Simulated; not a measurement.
Consider the formal exchange of groups at a C–C bond: `CB1N=C1C` + `CC#CC` → `CC#CCC` + `CB1C=N1`.

Program: an electronic-structure code. Geometries: PBE0-D4/def2-TZVP. ΔE: electronic, gas phase. CCSD(T)/CBS adds triple-zeta CCSD(T) − MP2 to the extrapolated MP2 energy (def2 sets, frozen cores). Functionals use def2-TZVPP.

`CB1N=C1C`:

Cartesian coordinates in Å:
```
C -0.316 -0.327 2.149
B -0.348 -0.331 0.604
N -0.938 -0.932 -0.552
C -0.035 -0.017 -0.779
C 0.507 0.536 -2.030
H 0.572 -0.872 2.486
H -0.230 0.684 2.555
H -1.189 -0.815 2.586
H 1.589 0.386 -2.059
H 0.342 1.616 -2.057
H 0.046 0.070 -2.903
```

`CC#CC`:

Cartesian coordinates in Å:
```
C 0.229 -0.198 2.030
C 0.067 -0.058 0.594
C -0.068 0.058 -0.594
C -0.229 0.198 -2.030
H -0.169 0.673 2.557
H -0.295 -1.082 2.401
H 1.284 -0.297 2.298
H 0.734 0.364 -2.519
H -0.674 -0.701 -2.465
H -0.878 1.043 -2.272
```

`CC#CCC`:

```xyz
13

C     1.280   -2.390    0.390
C     0.806   -1.052    0.090
C     0.417    0.058   -0.161
C    -0.079    1.394   -0.453
C    -1.532    1.595   -0.031
H     1.510   -2.941   -0.525
H     0.528   -2.959    0.942
H     2.188   -2.358    0.999
H     0.557    2.131    0.050
H     0.024    1.588   -1.527
H    -2.186    0.889   -0.547
H    -1.649    1.437    1.042
H    -1.864    2.608   -0.268
```

`CB1C=N1`:

```xyz
8

C     0.138   -0.982   -0.732
B    -0.109    0.279    0.121
C     0.059    1.323    1.108
N    -1.033    1.343    0.400
H     1.199   -1.191   -0.884
H    -0.362   -0.927   -1.701
H    -0.284   -1.844   -0.203
H     0.392    2.000    1.891
```

```tsv
level	ΔE (eV)
r2SCAN0	0.43
CAM-B3LYP	0.41
```

Q: What does CCSD(T)/CBS give? (Estimate.)

A: Computed: +0.36 eV. The listed levels differ from it by 0.07, 0.05 eV.

Largest T1 diagnostic among the species: 0.011.

Leaving LDA and LC-ωPBE aside and taking each functional with its dispersion term where it has one, the values, not all of them listed here, spread over 0.05 eV, from ωB97M-V to PBE-D4. LDA lies +0.03 eV from PBE without D4.

CCSD(T)/CBS has its own doubt, a few kJ/mol and more with outer-core shells, so smaller differences from it don't rank the levels.

Wall-clock times of runs on species here (8 to 13 atoms): LC-wPBE/def2-TZVPP single point (3 runs), 1.6 to 2.2 s each; PBE-D4/def2-TZVPP single point (4 runs), 1.6 to 2.4 s each; B97M-V/def2-TZVPP single point (4 runs), 5.5 to 7.5 s each; wB97M-V/def2-TZVPP single point (4 runs), 6.5 to 8 s each; CCSD(T)/def2-TZVPP single point (4 runs), 26 s to 2.1 min each; PBE0-D4/def2-TZVP vibrational analysis (4 runs), 60 s to 2.7 min each. They ran on 2 to 4 threads of various Arm Neoverse and Intel Xeon processors (where recorded). Some hosts were shared with other jobs. The program was a development build.
